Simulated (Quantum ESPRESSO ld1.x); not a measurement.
Input (ld1.x (Quantum ESPRESSO 7.5)):

```
 &input
    zed=97.0,
    iswitch=1,
    rel=1,
    dft='SLA-VWN',
    config='[Rn] 5f8 7s2 7p1',
    verbosity='high',
    prefix='ld1',
    max_out_wfc=37,
    file_charge='ld1.rho',
 /
```

It prints (banner and zero overlaps left out):

```
     Program LD1 v.7.5 starts

     --------------------------- All-electron run ----------------------------

     scalar relativistic calculation

     atomic number is 97.00
     dft =SLA-VWN   lsd =0 sic =0 latt =0  beta=0.20 tr2=1.0E-14
     Exchange-correlation= SLA-VWN
                           (   1   2   0   0   0   0   0)
     mesh =2149 r(mesh) = 100.41273 a.u. xmin = -8.00 dx = 0.00800
     1 Ry =  13.60569312 eV, c = 137.03599908

     n l     nl                  e(Ry)          e(Ha)          e(eV)
     1 0     1S 1( 2.00)   -9722.605183264   -4861.302591632-132282.7824795
     2 0     2S 1( 2.00)   -1856.128515666    -928.064257833 -25253.9149810
     2 1     2P 1( 6.00)   -1509.831990273    -754.915995136 -20542.3107269
     3 0     3S 1( 2.00)    -476.873796885    -238.436898443  -6488.1985388
     3 1     3P 1( 6.00)    -382.055916989    -191.027958494  -5198.1355624
     4 0     4S 1( 2.00)    -125.531907065     -62.765953533  -1707.9486047
     4 1     4P 1( 6.00)     -94.658419392     -47.329209696  -1287.8934058
     3 2     3D 1(10.00)    -306.912950498    -153.456475249  -4175.7634200
     5 0     5S 1( 2.00)     -28.945498855     -14.472749427   -393.8235747
     5 1     5P 1( 6.00)     -19.120750054      -9.560375027   -260.1510575
     4 2     4D 1(10.00)     -66.089778355     -33.044889177   -899.1972429
     6 0     6S 1( 2.00)      -4.488760178      -2.244380089    -61.0726935
     5 2     5D 1(10.00)      -9.485401248      -4.742700624   -129.0554585
     4 3     4F 1(14.00)     -36.630514146     -18.315257073   -498.3835344
     6 1     6P 1( 6.00)      -2.156756925      -1.078378462    -29.3441729
     5 3     5F 1( 8.00)      -0.763469122      -0.381734561    -10.3875266
     7 0     7S 1( 2.00)      -0.454196889      -0.227098444     -6.1796635
     7 1     7P 1( 1.00)      -0.148711334      -0.074355667     -2.0233208

     final scf error:  9.2E-15 reached in  32 iterations

     Etot =  -64123.289532 Ry,  -32061.644766 Ha, -872441.799412 eV

     Ekin =   77429.247253 Ry,   38714.623627 Ha, 1053478.576872 eV
     Encl = -164177.174068 Ry,  -82088.587034 Ha,-2233744.248167 eV
     Eh   =   23633.404782 Ry,   11816.702391 Ha,  321548.852910 eV
     Exc  =   -1008.767499 Ry,    -504.383750 Ha,  -13724.981028 eV
```

Run on one thread of a shared host, so times are rough (Intel(R) Xeon(R) Processor @ 2.60GHz): 0.76 s of CPU time, 0.8 s wall, 32 iterations on 2149 mesh points.
